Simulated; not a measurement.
A set of 12 reactions (hydrolysis), with CCSD(T)/CBS values in kJ/mol:

```tsv
reaction	ΔE
`O[Si](F)([SiH3])Cl` + H₂O → `O[Si](O)(F)[SiH3]` + HCl	-4.8
`C#CC[SeH]` + H₂O → `OC[SeH]` + `C#C`	63.0
`[NH2][Sn][SH]` + H₂O → `[NH2][Sn][OH]` + H₂S	40.6
`C=C(Cl)[SiH2][AlH2]` + H₂O → `O[SiH2][AlH2]` + `C=CCl`	-52.0
`N=CCO` + H₂O → `N=CO` + CH₃OH	10.3
`[CH3][AlH][BH]N` + H₂O → `[CH3][AlH][OH]` + `BN`	-180.0
`[F][Zr]([F])([F])[Cl]` + H₂O → `[OH][Zr]([F])([F])[F]` + HCl	25.5
`F[SiH](F)F` + H₂O → `O[SiH](F)F` + H–F	36.5
`C[SiH](O)[SiH3]` + H₂O → `C[SiH](O)O` + SiH₄	-123.0
`N[SiH]1CS1` + H₂O → `O[SiH]1CS1` + NH₃	-38.9
`C=[C](C)[AlH][CH3]` + H₂O → `[CH3][AlH][OH]` + `C=CC`	-139.9
`[SiH3][GeH2][SH]` + H₂O → `[OH][GeH2][SH]` + SiH₄	-13.5
```

Computed with an electronic-structure code on PBE0-D4/def2-TZVP structures; ΔE is electronic, products minus reactants. CBS: MP2 limit from def2 TZ/QZ plus the TZ coupled-cluster correction, frozen cores. This one scheme is used for every species. DFT in def2-TZVPP. B3LYP here is the variant with VWN-RPA as its local correlation; programs differ in this. Elements past krypton have def2 core potentials. For Ge, Se, Sn, Zr outer-core shells are correlated without core-valence functions, which leaves a few kJ/mol of doubt a bond. Scalar relativity is left out up to krypton. One conformer a species, not always the lowest. Close contacts that the SMILES don't draw, and that count in the energies: Al···Cl 2.59 Å in `C=C(Cl)[SiH2][AlH2]`.

(1) Give the mean, mean absolute and largest difference (level minus CCSD(T)/CBS, kJ/mol) for: PBE-D4, r2SCAN-D4, PBE0-D4, B3LYP-D4, ωB97M-V, B2PLYP, PBE, B3LYP, HF/def2-TZVPP, MP2/def2-TZVPP, SCS-MP2/def2-TZVPP, CCSD(T)/def2-TZVPP, HF/def2-QZVPP, CCSD/CBS(def2). (An estimate is asked.)

The largest T1 diagnostic in the set is 0.017, for `[OH][Zr]([F])([F])[F]` (customary mark 0.02).

CCSD(T)/CBS is a level of theory with its own doubt, and the functionals carry their triple-zeta basis error, so these figures describe this set and don't rank the functionals.

## Answers

(1) Computed: 
```json
{"level": "PBE-D4", "mean": "3.7", "mean absolute": "6.7", "largest": "18.8"}
{"level": "r2SCAN-D4", "mean": "-3.1", "mean absolute": "3.8", "largest": "-13.4"}
{"level": "PBE0-D4", "mean": "3.4", "mean absolute": "5.4", "largest": "13.0"}
{"level": "B3LYP-D4", "mean": "-4.3", "mean absolute": "4.3", "largest": "-12.7"}
{"level": "ωB97M-V", "mean": "-4.3", "mean absolute": "4.3", "largest": "-8.8"}
{"level": "B2PLYP", "mean": "-7.8", "mean absolute": "8.0", "largest": "-15.3"}
{"level": "PBE", "mean": "0.7", "mean absolute": "4.8", "largest": "15.3"}
{"level": "B3LYP", "mean": "-9.0", "mean absolute": "9.3", "largest": "-23.0"}
{"level": "HF/def2-TZVPP", "mean": "-15.2", "mean absolute": "15.8", "largest": "-46.1"}
{"level": "MP2/def2-TZVPP", "mean": "-2.7", "mean absolute": "4.1", "largest": "-10.9"}
{"level": "SCS-MP2/def2-TZVPP", "mean": "-6.6", "mean absolute": "6.9", "largest": "-16.1"}
{"level": "CCSD(T)/def2-TZVPP", "mean": "-3.3", "mean absolute": "3.3", "largest": "-7.0"}
{"level": "HF/def2-QZVPP", "mean": "-15.2", "mean absolute": "16.3", "largest": "-46.9"}
{"level": "CCSD/CBS(def2)", "mean": "-1.8", "mean absolute": "2.0", "largest": "-8.3"}
```

Wall times of runs on species here (2 to 14 atoms): PBE-D4/def2-TZVPP single point (34 runs), 0.2 to 5.5 s each; B3LYP-D4/def2-TZVPP single point (34 runs), 0.25 to 9.5 s each; B97M-V/def2-TZVPP single point (32 runs), 0.45 to 19 s each; CCSD(T)/def2-QZVPP single point (11 runs), 0.75 s to 9.2 min each; PBE0-D4/def2-TZVP relaxation (34 runs), 0.6 s to 2.1 min each; PBE0-D4/def2-TZVP vibrational analysis (32 runs), 0.8 s to 4.4 min each. They ran on 2 to 4 threads of various AMD EPYC, Arm Neoverse and Intel Xeon processors (where recorded). Some hosts were shared with other jobs. The program was a development build.
